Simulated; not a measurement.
Values are calculated unless marked as measured or tabulated.
Po I, configuration [Xe] 4f14 5d8 6s2 6p4 7p2 (not the ground configuration).

Code: a radial shooting solver on a logarithmic mesh with Libxc functionals. Model: Dirac Kohn-Sham, LDA (Slater exchange, VWN5 correlation), spin-unpolarised, spherical densities, finite nucleus; open shells fill j = l - 1/2 first; Fermi nuclear charge, rms radius 5.5628 fm.

Energy parts (eV):
part                       energy
total                  -604795.23
kinetic                 709485.39
electron-nucleus      -1533838.88
Hartree                 230282.36
exchange-correlation    -10724.08

Orbitals (lengths in bohr, moments of r in powers of bohr):
orbital  occ.  eigenvalue (eV)      <r^2>
1s1/2       2        -92985.03  0.0003362
2s1/2       2        -16788.22   0.005025
2p1/2       2        -16151.80   0.003519
2p3/2       4        -13698.34   0.004697
3s1/2       2        -4090.268    0.03254
3p1/2       2        -3799.592    0.02947
3p3/2       4        -3248.452    0.03576
3d3/2       4        -2768.580    0.02716
3d5/2       6        -2652.074    0.02886
4s1/2       2        -966.9070     0.1549
4p1/2       2        -839.5682     0.1564
4p3/2       4        -702.5333     0.1869
4d3/2       4        -494.4515     0.1922
4d5/2       6        -468.8647     0.2025
4f5/2       6        -197.8569     0.2155
5s1/2       2        -191.8813     0.7262
4f7/2       8        -191.8629     0.2215
5p1/2       2        -146.4983     0.8162
5p3/2       4        -118.5096     0.9853
5d3/2       4         -53.3998      1.416
5d5/2       4         -49.6408      1.505
6s1/2       2         -29.0461      3.994
6p1/2       2         -17.7402      5.357
6p3/2       2         -13.9058      6.695
7s1/2       0          -4.0045      28.00
6d3/2       0          -2.5954      21.37
6d5/2       0          -2.3945      23.26
7p1/2       2          -2.0900      45.25
7p3/2       0          -1.7108      54.51

The highest occupied level is 7p1/2 at -2.090 eV. The configuration is held as typed, so some empty levels lie below it. The electron density at the nucleus is 3.203e+06 e/bohr^3. Summed over all electrons, <r^2> = 148.3 bohr^2, which gives a Langevin (diamagnetic) susceptibility term of -117 x 10^-6 cm^3/mol. The density falls to 0.001 e/bohr^3 at r = 5.80 bohr.

Run on one thread of a shared host, so times are rough (Arm Neoverse V2): 0.17 s of CPU time, 0.17 s wall, 13 iterations on 2440 mesh points.
